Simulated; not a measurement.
Reaction (substitution at a C–C bond): `BOC(C)F` + HCl → `BOC(F)Cl` + CH₄

Calculated with an electronic-structure code (gas phase, PBE0-D4/def2-TZVP geometries, no zero-point term in ΔE). CBS: MP2 limit from def2 TZ/QZ plus the TZ coupled-cluster correction, frozen cores. This one scheme is used for every species. Functionals use def2-TZVPP. Each species was taken in one conformer, which may not be the lowest.

`BOC(C)F`:

Cartesian coordinates in Å:
```
B 1.745 0.279 0.984
O 0.482 -0.165 0.836
C -0.373 0.377 -0.127
C -1.206 -0.705 -0.748
F -1.192 1.273 0.514
H 2.393 -0.217 1.856
H 2.173 1.123 0.245
H 0.208 0.949 -0.860
H -1.910 -0.269 -1.457
H -1.756 -1.233 0.031
H -0.564 -1.413 -1.274
```

HCl:

Z-matrix (Å, degrees):
```
Cl
H 1 1.279
```

`BOC(F)Cl`:

```xyz
8

B     0.432    1.049    0.818
O     0.190    0.558   -0.422
C    -0.219   -0.738   -0.608
F     0.612   -1.318   -1.488
Cl   -1.863   -0.763   -1.271
H     0.290    0.338    1.772
H     0.783    2.185    0.878
H    -0.224   -1.312    0.321
```

CH₄:

Cartesian coordinates in Å:
```
C 0.000 0.000 0.000
H 0.557 -0.208 -0.913
H 0.058 1.064 0.226
H 0.428 -0.570 0.824
H -1.042 -0.286 -0.137
```

| species | ωB97X-V energy (Eh) |
| --- | --- |
| `BOC(C)F` | -279.80171 |
| HCl | -460.74877 |
| `BOC(F)Cl` | -700.02191 |
| CH₄ | -40.51649 |

**Question.** Work out ΔE.

**Answer.** ΔE = (-700.02191) + (-40.51649) − (-279.80171) − (-460.74877) = 0.01208 Eh = +7.6 kcal/mol. CCSD(T)/CBS gives +8.5 kcal/mol.

Largest T1 diagnostic among the species: 0.013.

From PBE to PBE0 (25 % exact exchange), in def2-TZVPP and without D4, ΔE moves by +1.4 kcal/mol.

Wall-clock times of runs on species here (2 to 11 atoms): PBE0-D4/def2-TZVPP single point (4 runs), 0.2 to 4 s each on 2 to 4 threads; PBE0-D4/def2-TZVP vibrational analysis (3 runs), 1.5 s to 2.7 min each on 2 threads; PBE0-D4/def2-TZVP relaxation (4 runs), 0.65 to 54 s each on 2 to 4 threads; CCSD(T)/def2-TZVPP single point (4 runs), 0.25 s to 2.7 min each on 2 to 4 threads. They ran on Arm Neoverse V1 or Arm Neoverse V2 (where recorded). Some hosts were shared, and the program was a development build.
